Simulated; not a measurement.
Isolated molecules relaxed with PBE0-D4/def2-TZVP; ΔE leaves out vibrations. CCSD(T)/CBS adds triple-zeta CCSD(T) − MP2 to the extrapolated MP2 energy (def2 sets, frozen cores). This one scheme is used for every species. Functionals use def2-TZVPP. Each species was taken in one conformer, which may not be the lowest.

`O[SiH]([SiH3])CCl` + NH₃ → `N[SiH](O)CCl` + SiH₄  (cleavage of the Si–Si bond)

`O[SiH]([SiH3])CCl`:

```xyz
12

O     1.886    0.164   -0.527
Si    0.287    0.488   -0.302
Si   -0.918   -1.250   -1.308
C    -0.087    0.586    1.545
Cl    1.036    1.779    2.273
H     2.498    0.734   -0.053
H    -0.094    1.811   -0.873
H    -0.580   -2.554   -0.675
H    -0.627   -1.324   -2.763
H    -2.375   -1.001   -1.125
H    -1.103    0.927    1.749
H     0.077   -0.361    2.059
```

NH₃:

Z-matrix (Å, degrees):
```
N
H 1 1.013
H 1 1.013 2 107.1
H 1 1.013 2 107.1 3 -114.5
```

`N[SiH](O)CCl`:

Cartesian coordinates in Å:
```
N -1.584 -0.430 0.193
Si -0.106 0.302 0.623
O 0.919 -0.548 1.591
C 0.771 0.673 -1.000
Cl 1.112 -0.891 -1.819
H -1.613 -1.109 -0.551
H -2.297 -0.608 0.881
H -0.382 1.535 1.393
H 1.282 -1.358 1.225
H 1.731 1.167 -0.851
H 0.167 1.268 -1.685
```

SiH₄:

Z-matrix (Å, degrees):
```
Si
H 1 1.485
H 1 1.485 2 109.5
H 1 1.485 2 109.5 3 -120.0
H 1 1.485 2 109.5 3 120.0
```

(1) Is it downhill or uphill in electronic energy at CCSD(T)/CBS, and by how much? (An estimate is asked.)

(2) What do these levels give: ωB97M-V, PBE, CCSD(T)/def2-TZVPP, HF/def2-QZVPP, MP2/def2-QZVPP, SCS-MP2/def2-QZVPP? (An estimate is asked.)

Largest T1 diagnostic among the species: 0.011.

## Answers

(1) Computed: Downhill: ΔE = -76.3 kJ/mol.

(2) The program gave: ωB97M-V -83.2, PBE -59.3, CCSD(T)/def2-TZVPP -77.7, HF/def2-QZVPP -94.5, MP2/def2-QZVPP -83.5, SCS-MP2/def2-QZVPP -85.0 kJ/mol.

From PBE to PBE0 (25 % exact exchange), in def2-TZVPP and without D4, ΔE moves by −6.4 kJ/mol. In def2-TZVPP, CCSD(T) changes the Hartree–Fock value by +16.2 kJ/mol (the triples alone add +2.2 kJ/mol) and MP2 changes it by +9.8 kJ/mol.

Wall-clock times of runs on species here (4 to 12 atoms): B97M-V/def2-TZVPP single point (2 runs), 1.2 to 2 s each on 2 threads; PBE0-D4/def2-TZVPP single point (4 runs), 0.45 to 4.5 s each on 2 to 4 threads; PBE0-D4/def2-TZVP vibrational analysis (2 runs), 7.5 to 9 s each on 2 threads; CCSD(T)/def2-QZVPP single point (2 runs), 10 to 12 s each on 2 threads; MP2/def2-QZVPP single point (2 runs), 30 to 35 s each on 4 threads; CCSD(T)/def2-TZVPP single point (4 runs), 1 s to 4.3 min each on 2 to 4 threads. They ran on AMD EPYC 7R13 or Arm Neoverse V1 (where recorded). Some hosts were shared with other jobs. The program was a development build.
